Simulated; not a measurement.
Program: an electronic-structure code. Geometries: PBE0-D4/def2-TZVP. ΔE: electronic, gas phase. CCSD(T)/CBS is the MP2 limit (def2-TZVPP, def2-QZVPP) plus CCSD(T) − MP2 in def2-TZVPP, frozen cores. DFT in def2-TZVPP. B3LYP here is the variant with VWN-RPA as its local correlation; programs differ in this. One conformer a species, not always the lowest.

`BCN[SiH2]C` → `BN([SiH3])CC`  (isomerisation)

```
             level  ΔE (kJ/mol)  difference from CCSD(T)/CBS
           ωB97M-V       -103.0                          5.5
            B2PLYP       -107.0                          1.5
              PBE0        -99.3                          9.2
             B3LYP       -101.6                          6.9
     HF/def2-TZVPP       -101.3                          7.2
    MP2/def2-QZVPP       -110.8                         -2.3
SCS-MP2/def2-QZVPP       -111.6                         -3.1
      HF/CBS(def2)       -100.9                          7.6
     MP2/CBS(def2)       -109.0                         -0.5
    CCSD/CBS(def2)       -105.4                          3.1
       CCSD(T)/CBS       -108.5                            0
```

Largest T1 diagnostic among the species: 0.012.

The D4 term adds −4.9 kJ/mol with B3LYP and −2.5 kJ/mol with PBE0; it sums over pairs of atoms, weighted by their polarisabilities, and B3LYP, whose exchange is more repulsive, gets the larger term. In def2-TZVPP, CCSD(T) changes the Hartree–Fock value by −11.9 kJ/mol (the triples alone add −3.2 kJ/mol) and MP2 changes it by −12.3 kJ/mol.

CCSD(T)/CBS has its own doubt, a few kJ/mol and more with outer-core shells, so smaller differences from it don't rank the levels.

Wall times of runs on species here (15 atoms): PBE0-D4/def2-TZVPP single point (2 runs), 3.9 to 7 s each; wB97M-V/def2-TZVPP single point (2 runs), 16 to 26 s each; B97M-V/def2-TZVPP single point, 22 s; PBE0-D4/def2-TZVP relaxation (2 runs), 71 s to 2.6 min each; PBE0-D4/def2-TZVP vibrational analysis, 7.2 min; CCSD(T)/def2-TZVPP single point (2 runs), 18 to 24 min each. They ran on 4 threads of Arm Neoverse N1 or Arm Neoverse V1. The hosts were shared, so the times are rough. The program was a development build.
